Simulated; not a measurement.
Species: Mt I. Configuration: [Rn] 5f14 6d6.75 7s2 7d0.25 (fractional occupations, a model configuration). All-electron calculation, Dirac Kohn-Sham, PBE, spin-unpolarised, spherical densities, point nucleus; open shells fill j = l - 1/2 first. Program: a radial shooting solver on a logarithmic mesh with Libxc functionals.

Unscreened Slater integrals over Kohn-Sham orbitals (hartree). Large and small components are both included.

integral              value
F0(7d3/2,7d3/2)    0.039186
F2(7d3/2,7d3/2)    0.022716
F0(7d3/2,6d5/2)    0.048250
F2(7d3/2,6d5/2)  0.00092378
G2(7d3/2,6d5/2)  4.3272e-05
G4(7d3/2,6d5/2)  3.3518e-05
F0(7d3/2,6d3/2)    0.048254
F2(7d3/2,6d3/2)  0.00077799
G0(7d3/2,6d3/2)  3.5127e-05
G2(7d3/2,6d3/2)  3.9196e-05
F0(7d3/2,7s1/2)    0.048235
G2(7d3/2,7s1/2)  4.9346e-05
F0(6d5/2,6d5/2)     0.44357
F2(6d5/2,6d5/2)     0.22939
F4(6d5/2,6d5/2)     0.15105
F0(6d5/2,6d3/2)     0.46221
F2(6d5/2,6d3/2)     0.23901
G2(6d5/2,6d3/2)     0.23771
G4(6d5/2,6d3/2)     0.15704
F0(6d5/2,7s1/2)     0.37707
G2(6d5/2,7s1/2)     0.14748
F0(6d3/2,6d3/2)     0.48349
F2(6d3/2,6d3/2)     0.25224
F0(6d3/2,7s1/2)     0.38706
G2(6d3/2,7s1/2)     0.13313
F0(7s1/2,7s1/2)     0.34088

Cost: the run behind this took 0.81 s of wall time on one thread (processor not recorded).
